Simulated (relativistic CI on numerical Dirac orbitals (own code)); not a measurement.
Level scheme of Np⁷⁹⁺

Method of calculation: Dirac-Coulomb-Breit CI, separate exchange-only KLI orbitals for each configuration, QED by a radiative potential, unscaled Slater integrals (own radial code, finite nucleus).

CI space (outside the closed core [Ne]): 3s2.3p2, 3s2.3p.3d, 3s.3p3, 3s2.3d2, 3p4, 3s.3p2.3d, 3p2.3d2, 3s.3p.3d2, 3p3.3d, 3s2.3d.4s, 3s2.3d.4p, 3s2.3p.4s, 3s.3p.3d.4s, 3p3.4s, 3s2.3p.4p, 3s.3p.3d.4p. Levels of other configurations are missing.

The lowest level is 3s2.3p2 3P_0, with 68 % of that term; Hund's rules for 3s2.3p2 give 3P with J = 0, in agreement.

| No. | Configuration | Term | J | E (eV) | % | Landé g | jj configuration (%) |
| --- | --- | --- | --- | --- | --- | --- | --- |
| 1 | 3s2.3p2 | 3P | 0 | 0.00 | 68 |  | 3p1/2^2 (100) |
| 2 | 3s2.3p2 | 3P | 1 | 1089.55 | 100 | 1.480 | 3p1/2 3p3/2 (100) |
| 3 | 3s2.3p2 | 1D | 2 | 1101.30 | 66 | 1.145 | 3p1/2 3p3/2 (100) |
| 4 | 3s.3p3 | 3P° | 2 | 1339.50 | 48 | 1.482 | 3s 3p3/2 (97) |
| 5 | 3s.3p3 | 1P° | 1 | 1371.16 | 23 | 1.034 | 3s 3p3/2 (73) |
| 6 | 3s2.3p.3d | 3F° | 2 | 1383.10 | 74 | 0.750 | 3p1/2 3d3/2 (98) |
| 7 | 3s2.3p.3d | 3D° | 1 | 1451.73 | 37 | 0.902 | 3p1/2 3d3/2 (73) |
| 8 | 3s.3p2.3d | 3D | 1 | 1639.65 | 47 | 0.458 | 3s 3p1/2^2 3d3/2 (100) |
| 9 | 3s2.3p.3d | 3P° | 2 | 1643.65 | 47 | 1.271 | 3p1/2 3d5/2 (99) |
| 10 | 3s2.3p.3d | 3F° | 3 | 1646.77 | 48 | 1.091 | 3p1/2 3d5/2 (100) |
| 11 | 3s.3p2.3d | 3D | 2 | 1650.21 | 30 | 1.095 | 3s 3p1/2^2 3d3/2 (99) |
| 12 | 3s.3p2.3d | 3D | 3 | 1894.42 | 38 | 1.322 | 3s 3p1/2^2 3d5/2 (100) |
| 13 | 3s.3p2.3d | 3D | 2 | 1914.00 | 26 | 1.032 | 3s 3p1/2^2 3d5/2 (99) |
| 14 | 3s2.3p2 | 3P | 2 | 2201.65 | 65 | 1.307 | 3p3/2^2 (99) |
| 15 | 3s2.3p2 | 1S | 0 | 2228.95 | 67 |  | 3p3/2^2 (99) |
| 16 | 3s.3p3 | 3D° | 2 | 2412.87 | 49 | 1.511 | 3s 3p1/2 3p3/2^2 (95) |
| 17 | 3s.3p3 | 3D° | 3 | 2439.73 | 95 | 1.299 | 3s 3p1/2 3p3/2^2 (95) |
| 18 | 3s.3p3 | 3P° | 0 | 2451.12 | 79 |  | 3s 3p1/2 3p3/2^2 (79) |
| 19 | 3s.3p3 | 1D° | 2 | 2468.72 | 47 | 1.094 | 3s 3p1/2 3p3/2^2 (61) |
| 20 | 3s.3p3 | 3P° | 1 | 2472.37 | 26 | 1.240 | 3s 3p1/2 3p3/2^2 (71) |
| 21 | 3s.3p3 | 3P° | 1 | 2491.77 | 33 | 1.316 | 3s 3p1/2 3p3/2^2 (98) |
| 22 | 3s2.3p.3d | 3F° | 3 | 2524.19 | 48 | 1.062 | 3p3/2 3d3/2 (95) |
| 23 | 3s2.3p.3d | 3P° | 1 | 2537.93 | 39 | 1.123 | 3p3/2 3d3/2 (72) |
| 24 | 3s2.3p.3d | 3P° | 0 | 2538.21 | 79 |  | 3p3/2 3d3/2 (79) |
| 25 | 3s2.3p.3d | 3D° | 2 | 2540.07 | 32 | 1.047 | 3p3/2 3d3/2 (57) |
| 26 | 3s.3p2.3d | 5F | 2 | 2690.58 | 34 | 1.096 | 3s 3p1/2 3p3/2 3d3/2 (86) |
| 27 | 3s.3p2.3d | 5D | 0 | 2696.90 | 77 |  | 3s 3p1/2 3p3/2 3d3/2 (97) |
| 28 | 3s.3p2.3d | 5D | 1 | 2700.01 | 48 | 1.094 | 3s 3p1/2 3p3/2 3d3/2 (100) |
| 29 | 3s.3p2.3d | 5F | 3 | 2708.23 | 40 | 1.106 | 3s 3p1/2 3p3/2 3d3/2 (99) |
| 30 | 3s2.3p.3d | 3F° | 4 | 2724.58 | 99 | 1.228 | 3p3/2 3d5/2 (99) |

Energies count from the lowest computed level; ° marks odd parity. Filled j subshells are mostly left out of the jj labels.

The mean weight of the leading LS term, summed over parents, in these 30 levels is 54 %, and that of the leading jj configuration (from the same eigenvectors) 91 %, so the LS labels are nominal.

At this charge energies of transitions that change n are usually good to better than 1 %, and those within a shell (Δn = 0) to a few per cent.

LS names give the leading component of a level, which can be under half, so a name can repeat, a term be missing and a line seem to break the LS rules.

Run time: the calculation behind this took 1.2 s on one thread (processor not recorded).
